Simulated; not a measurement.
Reactions of CH$_{7}$BN$_{2}$O (`CNB(N)O`).

Isolated molecules relaxed with PBE0-D4/def2-TZVP; ΔE leaves out vibrations. CCSD(T)/CBS is the MP2 limit (def2-TZVPP, def2-QZVPP) plus CCSD(T) − MP2 in def2-TZVPP, frozen cores. This one scheme is used for every species, atoms too. DFT in def2-TZVPP. No spin–orbit coupling; open shells (•) take unrestricted orbitals. Spin–orbit coupling would lower the free atoms: a little for B, C, O. Bonds to Ge are less sure, by a few kJ/mol each and by 10 to 20 or more in all where they break to atoms, as the def2 sets lack core-valence functions. Scalar relativity is left out up to krypton. Each species was taken in one conformer, which may not be the lowest.

```csv
reaction,MP2/CBS(def2) (kJ/mol),HF/CBS(def2) (kJ/mol),ωB97M-V (kJ/mol),ωB97X-V (kJ/mol)
`CNB(N)O` → `[CH2]` (triplet) + `NB(N)O`,408,254,402,412
`CNB(N)O` + `NCF` → `NB(O)NCF` + CH₃NH₂,6,6,5,5
`CNB(N)O` + `[BH2][GeH2][CH3]` → `BB(N)O` + `C[NH][GeH2][CH3]`,95,98,97,93
`CNB(N)O` → `NB(N)CO`,126,134,120,119
`CNB(N)O` + `CC1=CS1` → `CNBO` + `CC1=C(N)S1`,110,114,108,103
`CNB(N)O` + `C[SiH](F)CN` → `NCB(N)O` + `CN[SiH](C)F`,-9,-2,-9,-8
`CNB(N)O` + HCl → `NB(O)Cl` + CH₃NH₂,-12,-13,-12,-12
`CNB(N)O` + `OCB(F)S` → `NB(O)CO` + `CNB(F)S`,-34,-33,-34,-34
`CNB(N)O` → B• + C• + 7 H• + 2 N• + O•,4824,3392,4774,4757
`CNB(N)O` → `N[B]O`• + `C[NH]`•,547,387,522,515
```

(1) Give the CCSD(T)/CBS values in the same order. (Estimate.)

Largest T1 diagnostic: 0.014, for `N[B]O`•.

Answers

(1) Computed: 398, 5, 95, 122, 112, -9, -10, -34, 4740, 522 kJ/mol.

Wall times of runs on species here (2 to 13 atoms): PBE0-D4/def2-TZVPP single point (23 runs), 0.2 to 4.4 s each; wB97X-V/def2-TZVPP single point (23 runs), 0.6 to 12 s each; MP2/def2-QZVPP single point (21 runs), 4.9 to 46 s each; PBE0-D4/def2-TZVP vibrational analysis (18 runs), 1.5 s to 3.5 min each. They ran on 2 to 4 threads of various AMD EPYC, Arm Neoverse and Intel Xeon processors (where recorded). Some hosts were shared, so the times are rough. The program was a development build.
